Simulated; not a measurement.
All-electron atom: B III in [He] 2p1 (not the ground configuration). Calculated with a radial shooting solver on a logarithmic mesh with Libxc functionals: scalar-relativistic Kohn-Sham, PBE, spin-polarised, spherical densities, point nucleus; open shells are filled with parallel spins first.

Radial electron density D(r) = 4 pi r^2 rho(r):

```
   r/bohr * D(r) (the largest magnitude, 4.95, reaches the edge; | marks zero)
  0.01006 |*
  0.01229 |*
  0.01501 | *
  0.01833 |  *
  0.02257 |   *
  0.02757 |     *
  0.03367 |       *
  0.04113 |          *
  0.05023 |              *
  0.06135 |                   *
  0.07494 |                         *
  0.09226 |                                *
   0.1127 |                                       *
   0.1376 |                                              *
   0.1681 |                                                    *
   0.2053 |                                                      *
   0.2508 |                                                    *
   0.3063 |                                               *
   0.3771 |                                     *
   0.4606 |                           *
   0.5626 |                 *
   0.6872 |           *
   0.8394 |       *
    1.025 |      *
    1.252 |      *
    1.542 |     *
    1.883 |    *
      2.3 |  *
    2.809 |*
    3.431 *
    4.191 *
    5.119 *
```

D(r) has 1 maximum, at r = 0.212 bohr.

Time and hardware: the run behind this took 0.09 s (wall time) on one thread of Intel Xeon Platinum 8259CL. The host was shared, so the time is rough.
